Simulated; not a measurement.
Input (MP2/def2-TZVP):

Input:
```yaml
crystal:
  periodic: [false, false, false]
  atoms:
    - {symbol: Mo, position_ang: [0.39238693, 0.20750457, 0.10886257]}
    - {symbol: O, position_ang: [1.84295581, -0.39283238, -0.48371961]}
    - {symbol: Cl, position_ang: [-1.83669987, -0.32779605, -0.04132183]}
basis:
  gaussian:
    orbitals: def2-TZVP
magnetization: {spin_polarized: true, initial_magnetization: 3}
correlation: {method: mp2, electrons: outside_noble_gas}
relax: {f_tol: 0.003, max_steps: 100}
```

End of the output:

```
relax step  10: F+E_penalty+E_count = -16397.26298335 eV  Δ(F+E_penalty+E_count) = -4.368e-5 eV  max|allowed force component| = 2.942e-2 eV/Å  Δτ_max = 0.0019 Å  (57 SCF iters, accepted)
these checks for a lower state are left out or cut short: starts, cluster_reference, orbital_swaps, neighbouring_geometries, increment
integrals: 0.07 GiB planned
846 factors; integrals over basis functions are off by at most 3.3e-4 eV
mean field: 0.34 GiB planned
mean field -16381.54188888 eV, -602.0105606086 hartree, gradient 2.6e-6 eV, S^2 3.905839; 0 other end points of the search recorded, 0 dependent functions left out
10 core orbitals not correlated
reference -16381.54188888 eV, -602.0105606086 hartree; 11, 8 occupied and 87, 90 virtual orbitals, 846 factors
densities: 0.34 GiB planned
second order -15.72110104 eV of doubles, -0.00000000 eV of singles
the calculation of the forces begins
relax step  11: F+E_penalty+E_count = -16397.26298992 eV  Δ(F+E_penalty+E_count) = -6.572e-6 eV  max|allowed force component| = 2.163e-3 eV/Å  Δτ_max = 0.0009 Å  (47 SCF iters, accepted)
these checks for a lower state are left out or cut short: cluster_reference
integrals: 0.07 GiB planned
846 factors; integrals over basis functions are off by at most 3.3e-4 eV
mean field: 0.34 GiB planned
mean field evaluation 256: about -16370.8534 eV, gradient 5.5e1 eV
mean field evaluation 288: about -16381.5416 eV, gradient 2.2e-1 eV
mean field -16381.54188888 eV, -602.0105606086 hartree, gradient 2.6e-6 eV, S^2 3.905839; 6 other end points of the search recorded, 0 dependent functions left out
10 core orbitals not correlated
reference -16381.54188888 eV, -602.0105606086 hartree; 11, 8 occupied and 87, 90 virtual orbitals, 846 factors
densities: 0.34 GiB planned
second order -15.72110104 eV of doubles, -0.00000000 eV of singles
the calculation of the forces begins
Total energy: -16397.26298992 eV, -602.5883004156 hartree
Atom 0 at     0.415888     0.221988     0.116878 Å, force     0.001319    -0.001514    -0.001243 eV/Å
Atom 1 at     1.783974    -0.399817    -0.482469 Å, force    -0.002163     0.001180     0.001091 eV/Å
Atom 2 at    -1.801219    -0.335295    -0.050588 Å, force     0.000844     0.000334     0.000152 eV/Å
Dipole moment:     0.015777     0.241067     0.173720 e Å
Checks for a lower state left out: cluster_reference
```

The determinant is spin-contaminated: <S^2> is 3.91 against 3.75 for a pure state.
